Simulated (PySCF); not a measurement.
Two-component Hartree-Fock for Ac⁴⁴⁺ (actinium, charge +44)

Start: [Kr] 4d9; 4d3/2 filled at m_j = -3/2, -1/2, +1/2, +3/2; 4d5/2 filled at m_j = -3/2, -1/2, +1/2, +3/2, +5/2. Calculated with PySCF 2.14 in an even-tempered Gaussian basis (16 s from 5.8 bohr⁻², ratio 2.8; 14 p from 7.5 bohr⁻², ratio 2.8; 9 d from 7.5 bohr⁻², ratio 2.8; 3 f from 33 bohr⁻², ratio 3): generalised Hartree-Fock with the X2C-1e Hamiltonian and a Gaussian nucleus; one run each with spin-orbit coupling (SO) switched off, then screened by Boettger's factors.

```tsv
spinor shell	electrons	ε, spin-free (eV)	ε, screened SO (eV)	weight of nominal j (screened SO)	rms radius, screened SO (bohr)
1s1/2	2	-109394.6	-109330.9	1.000	0.0161
2s1/2	2	-21990.7	-21970.4	1.000	0.0651
2p1/2	2	-18829.3	-21212.6	1.000	0.0546
2p3/2	4	-18829.3	-17959.5	1.000	0.0638
3s1/2	2	-7027.5	-7020.8	1.000	0.165
3p1/2	2	-6124.7	-6680.9	1.000	0.157
3p3/2	4	-6124.7	-5915.5	1.000	0.174
3d3/2	4	-5290.4	-5383.4	1.000	0.151
3d5/2	6	-5290.4	-5224.0	1.000	0.156
4s1/2	2	-3046.3	-3044.0	1.000	0.341
4p1/2	2	-2714.5	-2891.6	1.000	0.339
4p3/2	4	-2714.5	-2646.4	1.000	0.373
4d3/2	4	-2386.2	-2414.6	0.998	0.356
4d5/2	5	-2386.2	-2365.6	0.999	0.365
```

```csv
quantity,spin-free,screened SO
E (hartree),-24438.37349,-24505.93491
M_J,5/2,5/2
⟨J²⟩,8.750,8.750
⟨L²⟩,6.000,6.198
⟨S²⟩,0.750,0.949
```

Each row is a mean over spinors that exchange with the open shell spreads, by up to 17.988 eV (4p3/2).

Breit and QED terms are absent; they matter most for the inner s and p1/2 levels.

Densities and radii are taken from the X2C orbitals without a picture-change correction, which distorts them close to the nucleus.

Without spin-orbit coupling the j labels of p, d and f shells carry no meaning; the spin-free column gives the mean over the occupied spinors of each nl shell.

Of two timed runs behind this, the shorter needed 7.2 s of wall time and the longer 7.3 s, on one thread of Intel Xeon Platinum 8375C. The hosts were shared with other jobs, which can slow a run. Work shared with other runs, such as the integrals, isn't counted.
